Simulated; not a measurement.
Consider the ligand exchange at the In–O bond: `C[O][In]([OH])[F]` + HBr → `C[O][In]([F])[Br]` + H₂O.

Isolated molecules relaxed with PBE0-D4/def2-TZVP; ΔE leaves out vibrations. CCSD(T)/CBS is the MP2 limit (def2-TZVPP, def2-QZVPP) plus CCSD(T) − MP2 in def2-TZVPP, frozen cores. This one scheme is used for every species. DFT in def2-TZVPP. B3LYP here is the variant with VWN-RPA as its local correlation; programs differ in this. Elements past krypton have def2 core potentials. For Br, In outer-core shells are correlated without core-valence functions, which leaves a few kJ/mol of doubt a bond. Scalar relativity is left out up to krypton. Each species was taken in one conformer, which may not be the lowest.

`C[O][In]([OH])[F]`:

Z-matrix (Å, degrees):
```
C
O 1 1.411
H 1 1.094 2 107.5
H 1 1.097 2 112.7 3 118.6
H 1 1.097 2 112.8 3 -118.7
In 2 1.957 1 121.9 3 178.6
F 6 1.942 2 117.4 1 179.6
O 6 1.968 2 127.1 1 -0.6
H 8 0.962 6 111.1 2 -179.8
```

HBr:

```xyz
2

Br   -0.263   -0.614   -0.242
H     0.263    0.614    0.242
```

`C[O][In]([F])[Br]`:

Z-matrix (Å, degrees):
```
C
O 1 1.414
H 1 1.096 2 110.6
H 1 1.094 2 108.1 3 -118.3
H 1 1.095 2 113.6 3 121.7
In 2 1.956 1 121.3 3 -98.0
Br 6 2.419 2 126.7 1 176.1
F 6 1.942 2 113.7 1 -5.3
```

H₂O:

```xyz
3

O    -0.327   -0.044    0.206
H    -0.228   -0.085   -0.747
H     0.555    0.129    0.541
```

| level | ΔE (kJ/mol) | difference from CCSD(T)/CBS |
| --- | --- | --- |
| r2SCAN-D4 | -109.0 | 2.0 |
| B3LYP-D4 | -108.1 | 2.9 |
| PBE | -103.3 | 7.7 |
| revPBE | -102.3 | 8.7 |
| PBE0 | -113.4 | -2.4 |
| B3LYP | -106.1 | 4.9 |
| CAM-B3LYP | -104.0 | 7.0 |
| LC-ωPBE | -105.1 | 5.9 |
| RPA@PBE/def2-TZVPP | -98.2 | 12.8 |
| MP2/def2-SVP | -103.3 | 7.7 |
| CCSD/def2-SVP | -104.9 | 6.1 |
| CCSD/def2-TZVPP | -108.6 | 2.4 |
| HF/def2-QZVPP | -124.9 | -13.9 |
| MP2/def2-QZVPP | -111.0 | 0.0 |
| MP2/CBS(def2) | -113.2 | -2.2 |
| CCSD/CBS(def2) | -113.4 | -2.4 |
| CCSD(T)/CBS | -111.0 | 0 |

Largest T1 diagnostic among the species: 0.017.

From r2SCAN to r2SCAN0 (25 % exact exchange), in def2-TZVPP and without D4, ΔE moves by −8.2 kJ/mol. Leaving LDA and LC-ωPBE aside and taking each functional with its dispersion term where it has one, the values, not all of them listed here, spread over 20.3 kJ/mol, from BHLYP-D4 to BLYP-D4. In def2-TZVPP, CCSD(T) changes the Hartree–Fock value by +19.1 kJ/mol (the triples alone add +2.4 kJ/mol) and MP2 changes it by +16.9 kJ/mol.

CCSD(T)/CBS has its own doubt, a few kJ/mol and more with outer-core shells, so smaller differences from it don't rank the levels.

Wall times of runs on species here (2 to 9 atoms): BLYP-D4/def2-TZVPP single point (4 runs), 0.2 to 2.6 s each on 2 to 4 threads; BHLYP-D4/def2-TZVPP single point (4 runs), 0.25 to 4 s each on 2 to 4 threads; B3LYP-D4/def2-TZVPP single point (4 runs), 0.25 to 6 s each on 2 to 4 threads; CCSD(T)/def2-SVP single point (4 runs), 0.15 to 14 s each on 2 to 4 threads; MP2/def2-QZVPP single point (2 runs), 18 to 22 s each on 4 threads; CCSD(T)/def2-TZVPP single point (4 runs), 0.3 s to 5.4 min each on 2 to 4 threads. They ran on AMD EPYC 7R13 or Arm Neoverse V1 (where recorded). Some hosts were shared, so the times are rough. The program was a development build.
